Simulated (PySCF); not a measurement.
## Finite-field polarisability of Po²⁺ (polonium, charge +2)

[Xe] 4f14 5d10 6s2 6p2, high-spin 3P determinant. Calculation: PySCF 2.14, in aug-cc-pwCVTZ-PP with ECP60MDF; a scalar-relativistic core potential. Frozen: 5s2 5p6 5d10. Energy changes in a uniform field (μhartree):

```json
{"axis": "x", "F (au)": "0.0036", "HF": "-101.989", "MP2": "-101.602", "CCSD": "-101.695", "CCSD(T)": "-101.710"}
{"axis": "x", "F (au)": "0.0072", "HF": "-408.002", "MP2": "-406.454", "CCSD": "-406.828", "CCSD(T)": "-406.887"}
{"axis": "y", "F (au)": "0.0034", "HF": "-99.665", "MP2": "-99.458", "CCSD": "-99.628", "CCSD(T)": "-99.657"}
{"axis": "y", "F (au)": "0.0068", "HF": "-398.766", "MP2": "-397.938", "CCSD": "-398.622", "CCSD(T)": "-398.735"}
```

By symmetry the remaining axis equals y.

(1) Derive α along x at CCSD(T) from the two fields.

(2) And the mean polarisability at each level?

Spin-orbit coupling is strong in this species (close to jj coupling), so the high-spin LS determinant is a model state, not a physical level.

Results:

(1) With ΔE = −αF²/2 − γF⁴/24, α = −(16 ΔE(F) − ΔE(2F))/(6F²) = 15.70 bohr³.

(2) The components xx, yy, zz at CCSD(T) are 15.70, 17.24, 17.24, the third axis being equal by symmetry to one of the two computed. Means: HF 16.74, MP2 16.70, CCSD 16.72, CCSD(T) 16.73 bohr³.
